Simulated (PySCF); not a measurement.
# Core levels of MoN(OH)3 ([N]#[Mo]([OH])([OH])[OH], H3MoNO3)

Bonds: Mo1-N2 1.625 Å, Mo1-O3 1.876 Å, Mo1-O5 1.877 Å, Mo1-O7 1.876 Å. O3 carries H4; O5 carries H6; O7 carries H8.

Level of theory for the core levels: PBE0/pcJ-1 (dyall-v2z on Mo), gas phase, finite nuclei, structure from PBE0-D3(BJ)/def2-SVP (PySCF 2.14.0).

Spinor energies are not binding energies: they lack relaxation and carry the functional's self-interaction error, while the splittings of deep shells compare well with spectra.

(1) List the spinor energies −ε of Mo1 between 25 eV and 9 keV with their spin–orbit splittings (two-component X2C with spin–orbit coupling (screened-nuclear two-electron part)).

(2) What binding energies does ΔSCF with one localised hole give?

Results:

(1) 
```
shell  −ε (eV)  splitting (eV)
   2s   2829.5                
2p1/2   2600.8          106.32
2p3/2   2494.4                
   3s    493.1                
3p1/2    405.7           17.76
3p3/2    388.0                
3d3/2   233.85            3.30
3d5/2   230.55                
   4s    71.83                
4p1/2    46.42            2.52
4p3/2    43.91
```

(2) 
```csv
atom,line,binding energy (eV),−ε less binding energy (eV),partner line (eV)
Mo1,3d5/2,237.47,-6.92,3d3/2 240.77
```

−ε falls short of the binding energy where the functional's self-interaction lifts the orbital by more than relaxation lowers the ion. The partner line adds the orbital splitting. Absolute values are off by a few eV, shifts between compounds are better.

Cost: the PySCF run behind this (8 atoms in its input) took 99 s (wall time) on one thread of Intel Xeon Platinum 8488C, with a peak memory of 1.2 GiB. The host was shared, so the time is rough.
